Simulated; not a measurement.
**Which isomer of CH6FOSi+ gives these data?**

These gas-phase data were calculated for one isomer of CH6FOSi+ at B3LYP-D3(BJ)/def2-SVP (harmonic, unscaled wavenumbers; equilibrium rotational constants with average atomic masses):

```
rotational constants            : 8.782, 4.611, 3.255 GHz
all wavenumbers above 1500 cm⁻¹ : 3697, 3298, 3185, 3099, 2353, 2320, 1572
```

Candidates:

(1) `[OH2+]C[SiH2]F`, a singlet
(2) `C[OH+][SiH2]F`, a singlet
(3) `C[Si@H]([OH2+])F`, a singlet

Q: Which candidate do the data belong to?

A: Candidate (1). 2 modes lie between 2000 and 2380 cm⁻¹, one for each Si–H bond, while (3) has 1. 2 modes lie between 2750 and 3290 cm⁻¹, one for each C–H bond, while (2) has 3.

The same quantities for all candidates:

|  | rotational constants (GHz) | wavenumbers above 1500 cm⁻¹ | E above the lowest, B3LYP-D3(BJ)/def2-SVP (kcal/mol) |
| --- | --- | --- | --- |
| (1) | 8.782, 4.611, 3.255 | 3697, 3298, 3185, 3099, 2353, 2320, 1572 | 44.9 |
| (2) | 10.84, 3.576, 3.035 | 3708, 3220, 3216, 3084, 2390, 2344 | 19.9 |
| (3) | 6.04, 5.467, 3.426 | 3751, 3673, 3141, 3123, 3033, 2363, 1610 | 0.0 |

Harmonic stretches to hydrogen usually lie a few per cent above observed fundamentals. Each candidate is one conformer. Programs: an electronic-structure code.

Timing: 6 timed runs behind this (inputs of 10 atoms) took 72 s to 5.7 min of wall time each (median 4.8 min), on one thread of Intel Xeon at 2.5 GHz (Skylake/Cascade Lake). Launch command: `dft run input.yaml --threads 1 --pin off --max-ram 2610MiB --events-out events.jsonl --progress --plain --runs-dir runs`. The hosts were shared with other jobs. The program was a development build.
